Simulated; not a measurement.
Values are calculated unless marked as measured or tabulated.
Species: Am XLI. Configuration: [Kr] 4d10 4f8 5f1 (not the ground configuration). Code: a radial shooting solver on a logarithmic mesh with Libxc functionals. Model: Dirac Kohn-Sham, LDA (Slater exchange, Perdew-Wang correlation), spin-unpolarised, spherical densities, finite nucleus; open shells fill j = l - 1/2 first; Fermi nuclear charge, rms radius 5.9048 fm.

Radial electron density D(r) = 4 pi r^2 rho(r):

| r (bohr) | D(r) (e/bohr) |
|---|---|
| 0.0006021 | 13.92 |
| 0.000784 | 19.83 |
| 0.001021 | 27.90 |
| 0.001319 | 38.27 |
| 0.001717 | 52.04 |
| 0.002218 | 68.54 |
| 0.002888 | 88.39 |
| 0.003761 | 109.7 |
| 0.004858 | 129.1 |
| 0.006326 | 144.1 |
| 0.008171 | 149.8 |
| 0.01064 | 145.4 |
| 0.01385 | 135.3 |
| 0.0179 | 130.7 |
| 0.0233 | 142.4 |
| 0.0301 | 167.3 |
| 0.0392 | 184.5 |
| 0.05104 | 172.5 |
| 0.06593 | 151.2 |
| 0.08585 | 158.8 |
| 0.1109 | 177.7 |
| 0.1444 | 149.8 |
| 0.188 | 104.0 |
| 0.2429 | 105.9 |
| 0.3163 | 103.3 |
| 0.4086 | 56.11 |
| 0.532 | 15.28 |
| 0.6927 | 3.274 |
| 0.8948 | 0.7821 |
| 1.165 | 0.07731 |
| 1.505 | 0.002001 |

D(r) has 4 maxima, at r = 0.00830, 0.0405, 0.112, 0.276 bohr, and minima at 0.0173, 0.0714, 0.209 bohr, inside which lie 2.09, 10.92, 30.48 electrons.

Run time: the calculation behind this needed 0.17 s of wall time on one thread (processor not recorded).
